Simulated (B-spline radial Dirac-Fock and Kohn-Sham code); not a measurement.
Level of theory: Dirac-Fock (average of configuration) total-energy differences with a finite nucleus, the Breit interaction including its frequency dependence, and self-energy and vacuum-polarisation corrections; a radial atomic solver. Electron correlation is not included.

Question: Identify the element and charge state from the binding energies below (tabulated ground configuration; the least bound level is included).

```csv
level,binding energy (eV)
K,25564.7
L2,3576.5
L3,3403.7
M1,771.6
M2,656.9
N1,152.0
"N4,5",50.02
```

Answer: Ag³⁺: Z = 47 with 44 electrons, [Kr] 4d8. The hydrogen-like estimate √(E/Ry) = 43.3 for the K level lies 3.7 below Z (screening lowers it, relativity raises it); the outermost level, at 50.02 eV, points to the charge.

Question: An atom or ion in its tabulated ground configuration has these computed binding energies (the last is its least bound level). Which is it?

```
level  binding energy (eV)
    K             116049.2
   L1              22219.1
   L3              17621.8
   M1               6005.2
   N3               1486.7
   N6                826.5
 O4,5                490.8
```

Answer: U²⁰⁺: Z = 92 with 72 electrons, [Xe] 4f14 5d4. The hydrogen-like estimate √(E/Ry) = 92.4 for the K level lies 0.4 above Z (screening lowers it, relativity raises it); the outermost level, at 490.8 eV, points to the charge.

Question: Identify the element and charge state from the binding energies below (tabulated ground configuration; the least bound level is included).

| level | binding energy (eV) |
| --- | --- |
| 1s | 23404.5 |
| 2p1/2 | 3334.4 |
| 2p3/2 | 3191.8 |
| 3s | 812.2 |
| 3p3/2 | 680.5 |
| 3d3/2 | 493.2 |
| 4p3/2 | 206.4 |

Answer: Rh⁹⁺: Z = 45 with 36 electrons, [Ar] 3d10 4s2 4p6. The hydrogen-like estimate √(E/Ry) = 41.5 for the K level lies 3.5 below Z (screening lowers it, relativity raises it); the outermost level, at 206.4 eV, points to the charge.
